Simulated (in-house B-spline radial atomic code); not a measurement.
Whole-atom quantities along the 24-electron series, configuration [Ar] 3d6. Computed with a radial B-spline atomic code at the basis-set limit: non-relativistic Hartree-Fock, average of the configuration, point nuclei.

For ions that NIST doesn't list, the configuration is carried over from the isoelectronic series.

This level leaves out relativity, spin-orbit splitting included, which matters for heavy ions.

```csv
ion,Z,E/Z² (Eh),Σ<r²> (bohr²),n(0)/Z³ (bohr⁻³),Lamb diamagnetic shielding (ppm),repulsion over attraction
Hs84+,108,-2.5207,0.26814,0.72162,10135.8,0.046472
Mt85+,109,-2.523,0.26267,0.72178,10234.4,0.046063
Ds86+,110,-2.5252,0.25738,0.72193,10333.1,0.045662
Rg87+,111,?,?,?,?,?
Cn88+,112,-2.5295,0.24726,0.72223,10530.3,0.044879
Fl90+,114,-2.5337,0.23772,0.72253,10727.5,0.044123
Mc91+,115,?,?,?,?,?
Lv92+,116,-2.5377,0.22873,0.72281,10924.8,0.043392
Ts93+,117,?,?,?,?,?
Og94+,118,-2.5417,0.22023,0.72308,11122,0.042685
```

(1) Fill in the row of Rg87+.

(2) Fill in the row of Mc91+.

(3) Fill in the row of Ts93+.

(4) With what power of Z does the column «Σ<r²> (bohr²)» change over this range?

Answers

(1) E/Z² (Eh): -2.5274; Σ<r²> (bohr²): 0.25224; n(0)/Z³ (bohr⁻³): 0.72208; Lamb diamagnetic shielding (ppm): 10431.7; repulsion over attraction: 0.045267.

(2) E/Z² (Eh): -2.5357; Σ<r²> (bohr²): 0.23316; n(0)/Z³ (bohr⁻³): 0.72267; Lamb diamagnetic shielding (ppm): 10826.1; repulsion over attraction: 0.043755.

(3) E/Z² (Eh): -2.5397; Σ<r²> (bohr²): 0.22442; n(0)/Z³ (bohr⁻³): 0.72295; Lamb diamagnetic shielding (ppm): 11023.4; repulsion over attraction: 0.043036.

(4) A fit of the logarithm of its size against log Z from Z = 108 to 118 has slope -2.22. Unscreened non-relativistic hydrogenic orbitals would give -2.

Cost: 10 timed runs behind this took 0.03 to 0.05 s of wall time each (median 0.05 s), on one thread (processor not recorded).
